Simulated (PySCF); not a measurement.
Intended: acetylene (C$_{2}$H$_{2}$), singlet, at a GFN2-xTB geometry, M062X/def2-SVPD, TDA (PySCF).

Input for PySCF:
```python
from pyscf import gto, scf, dft, tdscf

mol = gto.M(
    atom='''
C    -0.000000   -0.000000   -0.596862
C     0.000000    0.000000    0.596862
H     0.000000    0.000000    1.646575
H    -0.000000   -0.000000   -1.646575
''',
    basis='sto-3g',
    charge=0,
    spin=0,
    verbose=3,
)

mf = dft.RKS(mol)
mf.xc = 'm062x'
mf.kernel()
td = mf.TDA()
td.nstates = 5
td.kernel()
td.analyze()
```

The log (banner, timings and long lists left out):

```
converged SCF energy = -76.3524495711026
Excitation energies (eV)
[ 7.70059022  9.3460197   9.34652209 14.36248837 14.36248837]

** Singlet excitation energies and oscillator strengths **
Excited State   1:      7.70059 eV    161.01 nm  f=0.0000
Excited State   2:      9.34602 eV    132.66 nm  f=0.0000
Excited State   3:      9.34652 eV    132.65 nm  f=0.0000
Excited State   4:     14.36249 eV     86.33 nm  f=0.0000
Excited State   5:     14.36249 eV     86.33 nm  f=0.0000
```

### Question
Diagnose this run.

### Answer
A minimal basis was used for excited states. The run ends without an error and gives excitation energies of 7.70, 9.35, 9.35, 14.36, 14.36 eV, where the correct input gives 6.32, 7.40, 7.40, 8.38, 8.38 eV. Mend: def2-SVPD.
```diff
 ''',
-    basis='sto-3g',
+    basis='def2-svpd',
     charge=0,
```
